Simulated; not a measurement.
Frontier orbitals of CH₄BClSe (`C[Se]BCl`).

The species carries charge 0 and has multiplicity 1. Correlated methods include outer-core shells of Se, which these sets cover unevenly. Scalar relativity is left out up to krypton. Geometry: relaxed with PBE0-D4/def2-TZVP. It is one conformer, not always the lowest. Basis def2-TZVPP.

Orbital energies of one run (eV). Highest occupied ones, from the top: -6.88, -7.78, -8.84, -9.48, -10.01, -11.03, -11.71, -11.83, -13.44, -17.62, -20.87, -22.78, -56.52, -56.53. Empty: -1.54, -0.10, 1.47, 1.77, 2.30, 2.62.

(1) Which functional gave them?
A. ωB97X-V
B. r2SCANh
C. BHLYP
D. ωB97M-V

Results:

(1) B. HOMO energies: r2SCANh -6.88, ωB97M-V -9.40, BHLYP -8.23, ωB97X-V -9.53 eV.

Wall times of runs on this molecule (8 atoms): PBE0-D4/def2-TZVPP single point, 2.4 s; PBE0-D4/def2-TZVP vibrational analysis, 91 s. They ran on 4 threads of Arm Neoverse V1. The hosts were shared, and the program was a development build.
